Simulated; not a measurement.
C₆H₂₂Si₆⁻, a cluster cut from zinc blende SiC (hydrogen-capped). Total charge -1; doublet. Geometry PBE-D4/def2-SVP, that of the neutral singlet; atoms count from 1.

Cartesian coordinates in Å:
```
Si 1.316 -1.575 -2.656
Si 1.922 0.429 1.358
Si -1.342 0.126 -3.075
Si -0.672 2.090 0.951
Si -0.524 -0.862 -0.183
Si 0.098 1.100 3.862
C -0.115 -1.117 -3.814
C 0.433 0.730 0.217
C 0.619 -2.146 -0.988
C 1.303 -0.128 3.061
C -1.943 -0.506 -1.391
C -1.298 1.539 2.653
H 2.197 -0.367 -2.448
H 2.169 -2.656 -3.273
H 2.710 1.706 1.507
H 2.848 -0.605 0.766
H -0.658 1.459 -2.899
H -2.507 0.337 -4.010
H 0.125 3.362 1.100
H -1.831 2.390 0.031
H -1.086 -1.425 1.103
H 0.847 2.358 4.223
H -0.473 0.522 5.134
H 0.289 -0.722 -4.771
H -0.671 -2.048 -4.064
H 0.833 1.118 -0.748
H 1.455 -2.401 -0.303
H 0.038 -3.081 -1.149
H 2.169 -0.286 3.739
H 0.793 -1.110 2.952
H -2.650 0.228 -0.950
H -2.514 -1.448 -1.550
H -1.929 2.339 3.096
H -1.951 0.648 2.522
```

Single mean-field runs in def2-TZVP are fitted with def2-universal-jkfit. The highest occupied level of the charge -1 doublet lies above zero (up to 2.34 eV). By energy differences it is unbound by 1.16 eV (vertical, against the charge 0 singlet, at PBE0-D4/def2-TZVP) and held by the finite basis.

(1) Estimate the Mulliken populations of the heavy atoms from the PBE0/def2-TZVP orbitals of the program.

(2) Where does the spin sit?

(3) And the Mayer bond orders between heavy atoms (over 0.3)?

## Answers

(1) 
```csv
atom,charge (e),spin (α − β)
Si1,0.15,0.11
Si2,0.07,0.18
Si3,0.15,0.11
Si4,0.07,0.18
Si5,0.14,0.10
Si6,0.15,0.14
C7,-0.33,-0.10
C8,-0.26,0.01
C9,-0.27,-0.15
C10,-0.28,-0.15
C11,-0.27,-0.15
C12,-0.28,-0.15
```
Mulliken values depend strongly on the basis.

(2) Summed by element: Si 0.83, C -0.66, H 0.84, of 1 unpaired in all. Largest on single atoms: Si2 0.18, Si4 0.18, C10 -0.15.

(3) Si1–C7 0.96 (1.90 Å); Si1–C9 0.95 (1.90 Å); Si2–C8 0.98 (1.90 Å); Si2–C10 0.89 (1.90 Å); Si3–C7 0.96 (1.90 Å); Si3–C11 0.95 (1.90 Å); Si4–C8 0.98 (1.90 Å); Si4–C12 0.89 (1.90 Å); Si5–C8 1.00 (1.90 Å); Si5–C9 0.94 (1.90 Å); Si5–C11 0.94 (1.90 Å); Si6–C10 0.94 (1.90 Å); Si6–C12 0.94 (1.90 Å).
